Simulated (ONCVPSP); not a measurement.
Building the ONCV potential for gadolinium (Gd) (LDA (Perdew-Zunger), fully relativistic).

- Element: gadolinium (Gd)
- Generator: ONCVPSP 4.0.1
- Type: optimised norm-conserving Vanderbilt (ONCV)
- Functional: LDA (Perdew-Zunger)
- Relativity: fully relativistic
- Frozen core: [Kr] 4d10
- Valence charge: 18
- Reference configuration: 4f7 5s2 5p6 5d1 6s2
- Partial waves: 5s+6s: rc 2.50 bohr, ncon 3, nbas 6, qcut 6.2 1/bohr, 2 projectors; 5p: rc 2.25 bohr, ncon 4, nbas 7, qcut 6.8 1/bohr, 2 projectors, debl 3.1 Ha; 5d: rc 2.45 bohr, ncon 4, nbas 7, qcut 3.4 1/bohr, 2 projectors, debl 1.3 Ha; 4f: rc 1.45 bohr, ncon 3, nbas 8, qcut 10.6 1/bohr, 2 projectors, debl 1.6 Ha
- Local potential: polynomial inside 1.15 bohr (lpopt 5, dvloc0 0 Ha)
- Core correction: Teter function, fcfact 4, rcfact 1.65

Open shells are filled in proportion to 2j + 1.

What the tests gave:

| Property | Result |
| --- | --- |
| Cutoffs needed | 52 Ha and 63 Ha (the cutoffs (Ha) at which the residual kinetic energy of the hardest occupied pseudo-wave falls to 1 and 0.1 mHa per electron) |
| Ghost test | ghosts flagged at negative energy: s at -46.2 eV, d5/2 at -94.1 eV; GHOST(+) flagged for d3/2 at 63.2 eV, p3/2 at 140.3 eV, p1/2 at 164.4 eV; a true bound ghost makes a file unfit for plane-wave use |
| Configuration tests | 2 of 4 tests not solved or not reliable |
| rms error of d²Exc/dni dnj | 7.59 mHa without and 2.41 mHa with the model core |

Generation and tests took about 7.9 s on one core of a shared server CPU.
